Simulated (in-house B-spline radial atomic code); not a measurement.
Response of the actinium ion Ac³⁺ as one setting changes: the share of exact exchange in a PBE hybrid. A dash marks a strongly mixed or unbound state. Computed with an all-electron radial atomic-structure program (B-spline basis): linear response of the closed shell [Xe] 4f14 5d10 6s2 6p6 with the functional's adiabatic kernel; scalar-relativistic (spin-free one-electron X2C), finite nucleus, no spin-orbit coupling, no double excitations, S, P, D and F terms only; shells from n = 4 respond. Only terms of natural parity with L up to 3 were computed.

Spin-orbit coupling is strong here, so these LS terms don't match observed levels.

```json
{"share of exact exchange in a PBE hybrid": "0", "lowest 1P (eV)": "6p → 7s 21.104", "lowest 3P, Tamm-Dancoff (eV)": "6p → 6d 19.233", "minus highest occupied level (eV)": "41.34", "α (bohr³)": "10.01"}
{"share of exact exchange in a PBE hybrid": "0.1", "lowest 1P (eV)": "6p → 7s 21.334", "lowest 3P, Tamm-Dancoff (eV)": "6p → 6d 19.306", "minus highest occupied level (eV)": "41.99", "α (bohr³)": "9.966"}
{"share of exact exchange in a PBE hybrid": "0.2", "lowest 1P (eV)": "6p → 7s 21.563", "lowest 3P, Tamm-Dancoff (eV)": "6p → 6d 19.377", "minus highest occupied level (eV)": "42.64", "α (bohr³)": "9.926"}
{"share of exact exchange in a PBE hybrid": "0.3", "lowest 1P (eV)": "?", "lowest 3P, Tamm-Dancoff (eV)": "?", "minus highest occupied level (eV)": "?", "α (bohr³)": "?"}
{"share of exact exchange in a PBE hybrid": "0.4", "lowest 1P (eV)": "6p → 7s 22.019", "lowest 3P, Tamm-Dancoff (eV)": "6p → 6d 19.517", "minus highest occupied level (eV)": "43.95", "α (bohr³)": "9.849"}
{"share of exact exchange in a PBE hybrid": "0.5", "lowest 1P (eV)": "6p → 7s 22.246", "lowest 3P, Tamm-Dancoff (eV)": "6p → 6d 19.585", "minus highest occupied level (eV)": "44.60", "α (bohr³)": "9.812"}
{"share of exact exchange in a PBE hybrid": "0.6", "lowest 1P (eV)": "?", "lowest 3P, Tamm-Dancoff (eV)": "?", "minus highest occupied level (eV)": "?", "α (bohr³)": "?"}
{"share of exact exchange in a PBE hybrid": "0.7", "lowest 1P (eV)": "6p → 7s 22.698", "lowest 3P, Tamm-Dancoff (eV)": "6p → 6d 19.719", "minus highest occupied level (eV)": "45.92", "α (bohr³)": "9.742"}
{"share of exact exchange in a PBE hybrid": "0.8", "lowest 1P (eV)": "6p → 7s 22.922", "lowest 3P, Tamm-Dancoff (eV)": "6p → 6d 19.783", "minus highest occupied level (eV)": "46.57", "α (bohr³)": "9.708"}
{"share of exact exchange in a PBE hybrid": "0.9", "lowest 1P (eV)": "6p → 7s 23.144", "lowest 3P, Tamm-Dancoff (eV)": "6p → 6d 19.847", "minus highest occupied level (eV)": "47.23", "α (bohr³)": "9.675"}
{"share of exact exchange in a PBE hybrid": "1", "lowest 1P (eV)": "6p → 7s 23.366", "lowest 3P, Tamm-Dancoff (eV)": "6p → 6d 19.910", "minus highest occupied level (eV)": "47.89", "α (bohr³)": "9.643"}
```

Problem. What belongs in the row for 0.6?

Solution. lowest 1P (eV): 6p → 7s 22.472; lowest 3P, Tamm-Dancoff (eV): 6p → 6d 19.653; minus highest occupied level (eV): 45.26; α (bohr³): 9.777.

Problem. What belongs in the row for 0.3?

Solution. lowest 1P (eV): 6p → 7s 21.791; lowest 3P, Tamm-Dancoff (eV): 6p → 6d 19.448; minus highest occupied level (eV): 43.29; α (bohr³): 9.887.

Run times: 11 timed runs behind this took 2.8 to 4.4 s of wall time each (median 3.9 s), on one thread of Intel Xeon 6975P-C (Granite Rapids). The hosts were shared with other jobs.
